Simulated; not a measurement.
Values are calculated unless marked as measured or tabulated.
Problem. Species: Pu20+. Configuration: [Xe] 4f14 5d6 (the NIST ground configuration). Level of theory: Dirac Kohn-Sham, BLYP, spin-unpolarised, spherical densities, finite nucleus; open shells fill j = l - 1/2 first; Fermi nuclear charge, rms radius 5.8948 fm (a radial shooting solver on a logarithmic mesh with Libxc functionals). Some entries of the table are withheld. Estimate them.

orbital  occ.  eigenvalue (eV)  r(max) (bohr)
1s1/2       2        -122318.6       0.007818
2s1/2       2        -23388.74        0.04699
2p1/2       2        -22613.30        0.03331
2p3/2       4        -18351.15        0.04250
3s1/2       2        -6266.831         0.1327
3p1/2       2        -5907.798         0.1226
3p3/2       4        -4919.426         0.1408
3d3/2       4        -4345.062         0.1081
3d5/2       6        -4146.781         0.1129
4s1/2       2        -1929.363         0.2947
4p1/2       2        -1765.203            (1)
4p3/2       4        -1503.109            (2)
4d3/2       4        -1240.230         0.3123
4d5/2       6        -1192.121         0.3222
4f5/2       6        -846.5697            (3)
4f7/2       8        -833.6672            (4)
5s1/2       2        -741.0004         0.6019
5p1/2       2        -673.9311         0.6154
5p3/2       4        -603.5809         0.6807
5d3/2       4        -500.7953         0.7174
5d5/2       2        -488.8689         0.7362

Solution. 
(1) 4p1/2 r(max) (bohr): 0.2903
(2) 4p3/2 r(max) (bohr): 0.3252
(3) 4f5/2 r(max) (bohr): 0.2720
(4) 4f7/2 r(max) (bohr): 0.2762

The run behind this took 0.16 s of wall time on one thread (processor not recorded).
